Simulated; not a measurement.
Results of a calculation; reference values are marked as such.
All-electron atom: Pd3+ in [Ar] 3d10 4s2 4p5 4d7 5s1 (not the ground configuration).

Code: a radial shooting solver on a logarithmic mesh with Libxc functionals. Model: scalar-relativistic Kohn-Sham, B86b exchange with PBE correlation, spin-polarised, spherical densities, point nucleus; open shells are filled with parallel spins first (spin-orbit coupling, left out, can overturn this in heavy ions).

Energy parts (eV):
total: -137200.048
kinetic: 142320.937
electron-nucleus: -329472.768
Hartree: 53839.817
exchange-correlation: -3888.034

Orbitals (lengths in bohr, moments of r in powers of bohr):
| orbital | occ. | eigenvalue (eV) | <r^2> | <1/r> |
|---|---|---|---|---|
| 1s up | 1 | -24220.96 | 0.001371 | 48.24 |
| 1s down | 1 | -24220.69 | 0.001371 | 48.24 |
| 2s up | 1 | -3579.829 | 0.02256 | 10.94 |
| 2s down | 1 | -3579.043 | 0.02255 | 10.94 |
| 2p up | 3 | -3214.720 | 0.01777 | 10.58 |
| 2p down | 3 | -3214.002 | 0.01776 | 10.58 |
| 3s up | 1 | -686.6397 | 0.1645 | 3.829 |
| 3s down | 1 | -686.0528 | 0.1644 | 3.828 |
| 3p up | 3 | -566.6540 | 0.1665 | 3.647 |
| 3p down | 3 | -565.9877 | 0.1663 | 3.647 |
| 3d up | 5 | -376.1764 | 0.1525 | 3.420 |
| 3d down | 5 | -375.2962 | 0.1522 | 3.421 |
| 4s up | 1 | -134.5319 | 0.9791 | 1.478 |
| 4s down | 1 | -130.5935 | 0.9776 | 1.482 |
| 4p up | 3 | -99.5023 | 1.165 | 1.339 |
| 4p down | 2 | -95.5214 | 1.166 | 1.340 |
| 4d up | 5 | -48.4880 | 1.836 | 1.056 |
| 4d down | 2 | -44.6749 | 1.880 | 1.048 |
| 5s up | 1 | -33.7167 | 5.901 | 0.5668 |
| 5s down | 0 | -31.3082 | 6.116 | 0.5550 |

The highest occupied level is 5s up at -33.717 eV. The density falls to 0.001 e/bohr^3 at r = 3.51 bohr. Spin moment in Bohr magnetons: 5. Summed over all electrons, <r^2> = 29.63 bohr^2, which gives a Langevin (diamagnetic) susceptibility term of -23.5 x 10^-6 cm^3/mol.

The calculation behind this took 0.23 s of wall time on one thread (processor not recorded).
